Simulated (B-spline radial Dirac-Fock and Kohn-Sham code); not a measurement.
Subshell cross sections of Ra²⁺, photon energy 1080 eV

System: the Ra²⁺ ion, configuration [Xe] 4f14 5d10 6s2 6p6.

Level of theory: the independent-particle Dirac-Slater model, thresholds from Dirac-Fock; a radial atomic solver. The asymmetry parameter β is from the dipole term alone. Kinetic energies are from the vacuum level.

The last column is dσ/dΩ = σ/(4π) · [1 − (β/2) P₂(cos θ)] at θ = 90° from the beam of unpolarised light.

```tsv
subshell	electrons	binding (eV)	kinetic (eV)	σ (kb)	β	dσ/dΩ (kb/sr)
4p3/2	4	905.9	174.1	149	0.30	12.8
4d3/2	4	662.4	417.6	204	0.29	17.4
4d5/2	6	629.1	450.9	320	0.62	29.4
4f5/2	6	308.0	772.0	511	0.83	49.1
4f7/2	8	300.0	780.0	658	0.85	63.5
5s	2	278.2	801.8	14.7	1.68	1.66
5p1/2	2	220.0	860.0	12.3	1.23	1.28
5p3/2	4	181.0	899.0	41.3	1.21	4.28
5d3/2	4	93.27	986.7	40.7	0.93	3.99
5d5/2	6	87.68	992.3	60.8	1.16	6.24
6s	2	54.94	1025.1	3.07	1.72	0.350
6p1/2	2	37.39	1042.6	2.22	1.35	0.236
6p3/2	4	31.22	1048.8	6.53	1.29	0.687
```

Branching ratios of the spin-orbit partners (statistical value in brackets): 4d 1.57 (1.50), 4f 1.29 (1.33), 5p 3.35 (2.00), 5d 1.49 (1.50), 6p 2.94 (2.00).

Values without a named source are computed, but for edge energies of neutral atoms, which are taken from tables.
